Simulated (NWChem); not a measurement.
System: InNH5Cl; SMILES of its parts N.[Cl][InH2]

NWChem input:

```
start job
memory heap 200 mb stack 900 mb global 1100 mb
geometry units angstroms noautoz
  In    -0.492278    -0.472643    -0.012292
  H     -1.090771    -1.224757     1.420110
  H     -0.950158    -0.640827    -1.666804
  Cl     0.475369     1.701002     0.443233
  N      1.750408    -1.229359    -0.052603
  H      2.095154    -1.581514    -0.945063
  H      2.020030    -1.888565     0.676848
  H      2.211716    -0.335170     0.138104
end
basis spherical
  * library def2-svp
end
ecp
  In library def2-ecp
end
dft
  xc xpbe96 cpbe96
  iterations 150
  mulliken
end
task dft energy
```

Parts of the log:

```
             Northwest Computational Chemistry Package (NWChem) 7.3.0
             --------------------------------------------------------

 CS  symmetry detected

                             Geometry "geometry" -> ""
                             -------------------------

 Output coordinates in angstroms (scale by  1.889725989 to convert to a.u.)

  No.       Tag          Charge          X              Y              Z
 ---- ---------------- ---------- -------------- -------------- --------------
    1 In                  49.0000    -0.38703127    -0.48923521     0.00000000
    2 H                    1.0000    -0.77741837    -1.08139158     1.57240130
    3 H                    1.0000    -0.77741837    -1.08139158    -1.57240130
    4 Cl                  17.0000    -0.01781074     1.90497708     0.00000000
    5 N                    7.0000     1.97529951    -0.64180617     0.00000000
    6 H                    1.0000     2.40340137    -1.05827532    -0.82621405
    7 H                    1.0000     2.40340137    -1.05827532     0.82621405
    8 H                    1.0000     2.18825205     0.35989201     0.00000000

 Effective nuclear repulsion energy (a.u.)     363.5660619695

      Symmetry information
      --------------------

 Group name             Cs
 Group number              2
 Group order               2
 No. of unique centers     6

 Summary of "ao basis" -> "ao basis" (spherical)
 ------------------------------------------------------------------------------
       Tag                 Description            Shells   Functions and Types
 ---------------- ------------------------------  ------  ---------------------
 In                         def2-svp                10       26   4s4p2d
 H                          def2-svp                 3        5   2s1p
 Cl                         def2-svp                 8       18   4s3p1d
 N                          def2-svp                 6       14   3s2p1d

      Symmetry analysis of basis
      --------------------------

        a'         55
        a"         28

            General Information
            -------------------
          SCF calculation type: DFT
          Wavefunction type:  closed shell.
          No. of atoms     :     8
          No. of electrons :    50
           Alpha electrons :    25
            Beta electrons :    25
          Charge           :     0
          Spin multiplicity:     1
          Use of symmetry is: on ; symmetry adaption is: on
          Maximum number of iterations: 150
          AO basis - number of functions:    83
                     number of shells:    39
          Convergence on energy requested:  1.00D-06
          Convergence on density requested:  1.00D-05
          Convergence on gradient requested:  5.00D-04

              XC Information
              --------------
          PerdewBurkeErnzerhof Exchange Functional  1.000
            Perdew 1991 LDA Correlation Functional  1.000 local
           PerdewBurkeErnz. Correlation Functional  1.000 non-local

             Grid Information
             ----------------
          Grid used for XC integration:  medium
          Radial quadrature: Mura-Knowles
          Angular quadrature: Lebedev.
          Tag              B.-S. Rad. Rad. Pts. Rad. Cut. Ang. Pts.
          ---              ---------- --------- --------- ---------
          In                  1.55      123          10.0       590
          H                   0.35       45          11.0       434
          Cl                  1.00       88          11.0       590
          N                   0.65       49           9.0       434
          Grid pruning is: on
          Number of quadrature shells:   395
          Spatial weights used:  Erf1

      Superposition of Atomic Density Guess
      -------------------------------------

 Sum of atomic energies:        -734.11439772

      Non-variational initial energy
      ------------------------------

 Total energy =    -705.941897
 1-e energy   =   -1410.595031
 2-e energy   =     521.516333
 HOMO         =      -0.332494
 LUMO         =       0.031656

      Symmetry analysis of molecular orbitals - initial
      -------------------------------------------------

  Numbering of irreducible representations:

     1 a'          2 a"

  Orbital symmetries:

     1 a'          2 a'          3 a'          4 a'          5 a'
     6 a"          7 a'          8 a"          9 a'         10 a'
    11 a'         12 a'         13 a'         14 a"         15 a"
    16 a'         17 a'         18 a'         19 a"         20 a'
    21 a'         22 a"         23 a'         24 a'         25 a"
    26 a'         27 a'         28 a'         29 a'         30 a"
    31 a"         32 a'         33 a'         34 a"         35 a'

     ---------------------------------------------
      Total Density - Mulliken Population Analysis
     ---------------------------------------------

    Atom       Charge   Shell Charges
 -----------   ------   -------------------------------------------------------
    1 In  21    20.17   2.60 -0.60  0.77  0.35  3.23  2.77  0.73  0.27  9.70  0.36
    2 H    1     1.19   0.66  0.52  0.01
    3 H    1     1.19   0.66  0.52  0.01
    4 Cl  17    17.66   2.00  1.99  1.24  0.73  5.94  2.22  3.53  0.00
    5 N    7     7.51   1.99  1.01  0.43  2.48  1.59  0.01
    6 H    1     0.76   0.59  0.12  0.04
    7 H    1     0.76   0.59  0.12  0.04
    8 H    1     0.77   0.59  0.14  0.04

   convergence    iter        energy       DeltaE   RMS-Dens  Diis-err
 ---------------- ----- ----------------- --------- --------- ---------
 d= 0,ls=0.0,diis     1   -707.6359334056 -8.91D+02  1.75D-02  3.79D-01
 d= 0,ls=0.0,diis     2   -707.6168310522  1.91D-02  1.16D-02  4.13D-01
 d= 0,ls=0.0,diis     3   -707.6787614972 -6.19D-02  2.94D-03  5.41D-02
 d= 0,ls=0.0,diis     4   -707.6871632516 -8.40D-03  3.29D-04  9.69D-04
 d= 0,ls=0.0,diis     5   -707.6872194312 -5.62D-05  1.83D-04  3.88D-04
  Resetting Diis
 d= 0,ls=0.0,diis     6   -707.6872626697 -4.32D-05  3.81D-05  2.01D-05
 d= 0,ls=0.0,diis     7   -707.6872650273 -2.36D-06  2.57D-05  6.25D-07
 d= 0,ls=0.0,diis     8   -707.6872649543  7.30D-08  1.46D-05  1.19D-06
 d= 0,ls=0.0,diis     9   -707.6872651291 -1.75D-07  2.21D-06  2.31D-08

         Total DFT energy =     -707.687265129099
      One electron energy =    -1413.485567703388
           Coulomb energy =      576.108787641135
    Exchange-Corr. energy =      -53.447285238585
 Nuclear repulsion energy =      183.136800171740

 Numeric. integr. density =       50.000005342859

                  Occupations of the irreducible representations
                  ----------------------------------------------

                     irrep           alpha         beta
                     --------     --------     --------
                     a'               18.0         18.0
                     a"                7.0          7.0

                       DFT Final Molecular Orbital Analysis
                       ------------------------------------

 Vector   23  Occ=2.000000D+00  E=-2.570104D-01  Symmetry=a'
              MO Center= -2.1D-01,  9.5D-01, -1.6D-11, r^2= 3.7D+00
   Bfn.  Coefficient  Atom+Function         Bfn.  Coefficient  Atom+Function
  ----- ------------  ---------------      ----- ------------  ---------------
    48      0.500020  4 Cl py                45      0.384131  4 Cl py
    12     -0.260513  1 In py                42      0.226398  4 Cl py
    27      0.150100  2 H  s                 32      0.150100  3 H  s
    19     -0.131144  1 In d  0              28      0.099058  2 H  s
    33      0.099058  3 H  s                  9      0.085043  1 In py

 Vector   24  Occ=2.000000D+00  E=-2.310771D-01  Symmetry=a'
              MO Center=  4.8D-02,  1.7D+00, -6.0D-13, r^2= 1.7D+00
   Bfn.  Coefficient  Atom+Function         Bfn.  Coefficient  Atom+Function
  ----- ------------  ---------------      ----- ------------  ---------------
    47      0.616569  4 Cl px                44      0.445784  4 Cl px
    41      0.262966  4 Cl px                57     -0.164166  5 N  s
    80      0.121231  8 H  s                 48     -0.108148  4 Cl py
    58     -0.090936  5 N  px                45     -0.075264  4 Cl py
    61      0.070861  5 N  px                17     -0.068766  1 In d -2

 Vector   25  Occ=2.000000D+00  E=-2.177530D-01  Symmetry=a"
              MO Center= -1.7D-01,  1.2D+00, -4.9D-15, r^2= 3.2D+00
   Bfn.  Coefficient  Atom+Function         Bfn.  Coefficient  Atom+Function
  ----- ------------  ---------------      ----- ------------  ---------------
    49      0.583664  4 Cl pz                46      0.418792  4 Cl pz
    43      0.246456  4 Cl pz                28     -0.199075  2 H  s
    33      0.199075  3 H  s                 27     -0.161123  2 H  s
    32      0.161123  3 H  s                 18     -0.122852  1 In d -1
    13     -0.105021  1 In pz                16      0.081437  1 In pz

 Vector   26  Occ=0.000000D+00  E=-3.381515D-02  Symmetry=a'
              MO Center=  4.8D-01, -7.1D-01, -8.4D-17, r^2= 6.7D+00
   Bfn.  Coefficient  Atom+Function         Bfn.  Coefficient  Atom+Function
  ----- ------------  ---------------      ----- ------------  ---------------
    57      0.845061  5 N  s                 14     -0.582560  1 In px
    70     -0.377690  6 H  s                 75     -0.377690  7 H  s
    11     -0.326352  1 In px                15      0.252897  1 In py
    56      0.231815  5 N  s                 47      0.209087  4 Cl px
    12      0.156201  1 In py                 3      0.132112  1 In s

 Vector   27  Occ=0.000000D+00  E=-1.412074D-02  Symmetry=a'
              MO Center= -2.0D-02, -1.6D-01,  1.1D-14, r^2= 5.9D+00
   Bfn.  Coefficient  Atom+Function         Bfn.  Coefficient  Atom+Function
  ----- ------------  ---------------      ----- ------------  ---------------
     3      0.625568  1 In s                 57     -0.610097  5 N  s
     4      0.532959  1 In s                 15      0.497852  1 In py
    48      0.392605  4 Cl py                70      0.359042  6 H  s
    75      0.359042  7 H  s                 40     -0.355511  4 Cl s
    28     -0.347966  2 H  s                 33     -0.347966  3 H  s

 Vector   28  Occ=0.000000D+00  E= 1.592990D-02  Symmetry=a'
              MO Center= -7.1D-01, -1.3D+00, -1.9D-14, r^2= 4.8D+00
   Bfn.  Coefficient  Atom+Function         Bfn.  Coefficient  Atom+Function
  ----- ------------  ---------------      ----- ------------  ---------------
    15      0.874639  1 In py                28      0.753951  2 H  s
    33      0.753951  3 H  s                  4     -0.716648  1 In s
     3     -0.411838  1 In s                 14      0.370020  1 In px
    40     -0.279939  4 Cl s                 12      0.275226  1 In py
    27      0.203966  2 H  s                 32      0.203966  3 H  s

     ---------------------------------------------
      Total Density - Mulliken Population Analysis
     ---------------------------------------------

    Atom       Charge   Shell Charges
 -----------   ------   -------------------------------------------------------
    1 In  21    20.68   2.60 -0.60  0.95  0.22  3.22  2.79  1.05  0.35  9.60  0.49
    2 H    1     1.10   0.67  0.42  0.01
    3 H    1     1.10   0.67  0.42  0.01
    4 Cl  17    17.35   2.00  1.98  1.26  0.71  5.93  2.13  3.33  0.01
    5 N    7     7.18   1.99  1.00  0.40  2.45  1.33  0.01
    6 H    1     0.85   0.70  0.10  0.05
    7 H    1     0.85   0.70  0.10  0.05
    8 H    1     0.87   0.69  0.13  0.05

     -------------------------------------------
      Total Density - Lowdin Population Analysis
     -------------------------------------------

    Atom       Charge   Shell Charges
 -----------   ------   -------------------------------------------------------
    1 In  21    20.94   1.39  0.54  0.68  0.43  3.03  2.85  1.14  0.60  9.34  0.94
    2 H    1     1.10   0.59  0.49  0.02
    3 H    1     1.10   0.59  0.49  0.02
    4 Cl  17    17.16   2.00  1.96  1.05  0.81  5.82  2.25  3.26  0.01
    5 N    7     6.96   1.97  0.70  0.42  2.21  1.64  0.03
    6 H    1     0.91   0.59  0.20  0.12
    7 H    1     0.91   0.59  0.20  0.12
    8 H    1     0.92   0.58  0.22  0.12

     Multipole analysis of the density
     ---------------------------------

     L   x y z        total         alpha         beta         nuclear
     -   - - -        -----         -----         ----         -------
     0   0 0 0     -0.000000    -25.000000    -25.000000     50.000000

     1   1 0 0      1.691832     -9.393447     -9.393447     20.478725
     1   0 1 0     -1.309971    -13.598272    -13.598272     25.886574
     1   0 0 1     -0.000000     -0.000000     -0.000000      0.000000

     2   2 0 0    -24.784306    -98.121960    -98.121960    171.459614
     2   1 1 0     -2.673625     13.113093     13.113093    -28.899812
     2   1 0 1     -0.000000     -0.000000     -0.000000      0.000000
     2   0 2 0    -36.501225   -150.933419   -150.933419    265.365614
     2   0 1 1     -0.000000     -0.000000     -0.000000      0.000000
     2   0 0 2    -34.525309    -28.529632    -28.529632     22.533955
```

Level: PBE/def2-SVP with def2 effective core potentials on In. The geometry was optimised at PBE0/def2-SVP. def2 effective core potentials on In; no spin-orbit coupling.
